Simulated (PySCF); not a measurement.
Compound: C₂H₉BrGeSi₂.
Cartesian coordinates in Å at the PBE0-D3(BJ)/def2-SVP level; atoms count from 1:
```xyz
15
C2H9BrGeSi2 angstrom
C      0.6211    0.7754   -2.2007
C      0.7744    0.8652   -0.8741
Si     2.0686   -0.0919    0.0805
Si     1.0007   -1.8989    1.1599
Ge    -1.3417   -1.8855    0.7180
Br     1.8095   -3.8258    0.3230
H      1.2805    0.1549   -2.8181
H     -0.1683    1.3190   -2.7315
H      0.0801    1.5040   -0.3114
H      3.0997   -0.6307   -0.8567
H      2.7186    0.7789    1.1095
H      1.2609   -1.9268    2.6324
H     -1.9584   -0.5521    1.1867
H     -2.0404   -3.0440    1.4501
H     -1.5649   -2.0310   -0.7962
```

Computed, not measured: TDDFT wB97X-D/def2-SVPD, vertical, gas phase, core orbitals frozen in the response (PySCF). Relativistic effects, spin–orbit coupling among them, are left out although an element past zinc is present.

Transition dipole moments from the ground state, in atomic units and in the frame of the coordinates above (overall signs are arbitrary), for the states with f of 0.002 or more among the lowest 7:

```tsv
state	E (eV)	μx	μy	μz
S1	5.294	-0.039	-0.211	0.162
S2	5.906	0.188	-0.418	0.287
S3	6.234	-0.566	0.103	-0.341
S4	6.370	-0.568	-0.723	0.745
S5	6.698	-0.139	-0.013	-0.083
S6	6.737	0.313	-0.193	0.333
S7	6.987	-0.630	0.110	0.273
```

Work out the oscillator strengths.

f = (2/3) ΔE |μ|² with ΔE in hartree (27.2114 eV).

```csv
state,|μ|² (au),|μ| (D),f
S1,0.072,0.68,0.009
S2,0.293,1.37,0.042
S3,0.448,1.70,0.068
S4,1.400,3.01,0.219
S5,0.026,0.41,0.004
S6,0.247,1.26,0.041
S7,0.484,1.77,0.083
```

Which bond between heavy atoms lies closest to the direction of the S4 transition dipole?

Si3–Si4, at 13° from it; next C1–C2 at 58°.

What angle do the transition dipoles of S4 and S7 make?

|cos θ| = |μa·μb| / (|μa| |μb|) = 0.59, so θ ≈ 54° (taken between 0 and 90°, since the signs are arbitrary).

How is the summed strength of these states shared among x, y and z?

(2/3) Σ ΔE μα² gives 0.192 for x, 0.122 for y and 0.152 for z, 0.466 in all.

What peak molar absorption coefficient would the strongest computed level give as a lone Gaussian band 0.5 eV wide at half height?

ε(max) = 2.175×10⁸ f / FWHM, with the width in cm⁻¹. S4: 2.175×10⁸ × 0.2185 / 4033 ≈ 12000 L mol⁻¹ cm⁻¹.

The vertical ionisation energy (ΔSCF) is 9.18 eV, 2.20 eV above S7.

One conformer stands for the species.

The TDDFT wB97X-D/def2-SVPD run behind this (15 atoms in its input) took 5.5 min (wall time) on one thread (processor not recorded).
